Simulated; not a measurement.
Vertical ionisation energy (eV) of eight silicon and germanium compounds: PBE beside CAM-B3LYP, computed with an electronic-structure code for isolated molecules in the bases named; differences from unrounded values. The eight are the first of their class met in an unordered collection, after screening for sound electronic states; none was chosen by its value. Functionals give these values as differences of separate SCF runs (ΔSCF), EOM-CCSD as a root; each molecule has one DFT geometry for both levels.

```tsv
molecule	basis	CAM-B3LYP
CH7ClO2Si2, SMILES OC[SiH2]O[SiH2]Cl	def2-SVPD	9.88
B(Cl)(Me)(SiH3) (CH6BClSi), SMILES CB([SiH3])Cl	def2-SVPD	10.11
C2H13NSi3, SMILES C[Si@H](C[SiH3])[SiH2]N	def2-SVPD	9.18
C2H6F2Si, SMILES C[C@@H](F)[SiH2]F	def2-SVPD	10.97
Si(F)2(OH)(SiH3) (F2H4OSi2), SMILES F[Si]([SiH3])(O)F	def2-SVPD	11.60
C2H4F2Si, SMILES C=C(F)[SiH2]F	def2-TZVPD	10.35
C4H5NSi, SMILES C#C[SiH](N)C#C	def2-SVPD	9.90
C3H11NSi2, SMILES C=C([SiH3])N(C)[SiH3]	def2-SVPD	7.97
```

Estimate the PBE values and say how PBE differs from CAM-B3LYP over the set. (Estimate from the structure and the level; the computed values follow.)


```tsv
molecule	PBE	difference
CH7ClO2Si2, SMILES OC[SiH2]O[SiH2]Cl	9.21	-0.67
B(Cl)(Me)(SiH3) (CH6BClSi), SMILES CB([SiH3])Cl	9.61	-0.50
C2H13NSi3, SMILES C[Si@H](C[SiH3])[SiH2]N	8.61	-0.56
C2H6F2Si, SMILES C[C@@H](F)[SiH2]F	10.32	-0.65
Si(F)2(OH)(SiH3) (F2H4OSi2), SMILES F[Si]([SiH3])(O)F	11.08	-0.52
C2H4F2Si, SMILES C=C(F)[SiH2]F	10.07	-0.29
C4H5NSi, SMILES C#C[SiH](N)C#C	9.15	-0.75
C3H11NSi2, SMILES C=C([SiH3])N(C)[SiH3]	7.84	-0.14
```
PBE lies below CAM-B3LYP in 8 and above it in 0 of the eight; the mean signed difference is -0.51 and the largest -0.75 eV.
